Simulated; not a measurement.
Q: The mean radii <r> (bohr) of the occupied orbitals of an atom or ion are listed with their occupations. Method: Dirac Kohn-Sham, BLYP, spin-unpolarised, spherical densities, finite nucleus; Fermi nuclear charge, rms radius of each element as measured or else 0.836 A^(1/3) + 0.57 fm; computed with a radial shooting solver on a logarithmic mesh with Libxc functionals.

| orbital | occ. | <r> |
|---|---|---|
| 1s1/2 | 2 | 0.01406 |
| 2s1/2 | 2 | 0.05655 |
| 2p1/2 | 1 | 0.04558 |

Name the element and its charge. Open shells, if any, fill j = l - 1/2 first.

A: Z = 90, thorium, charge +85: Th85+ in [He] 2s2 2p1. The 1s radius gives Z: for a bare nucleus <r> = (2 gamma + 1)/(2Z) with gamma = sqrt(1 - (Z/c)^2), 0.01393 bohr for Z = 90, and screening makes it slightly larger (0.01406 here). The occupations add up to 5, and the charge is Z minus that.

Time and hardware: the run behind this took 0.03 s of wall time on one thread (processor not recorded).
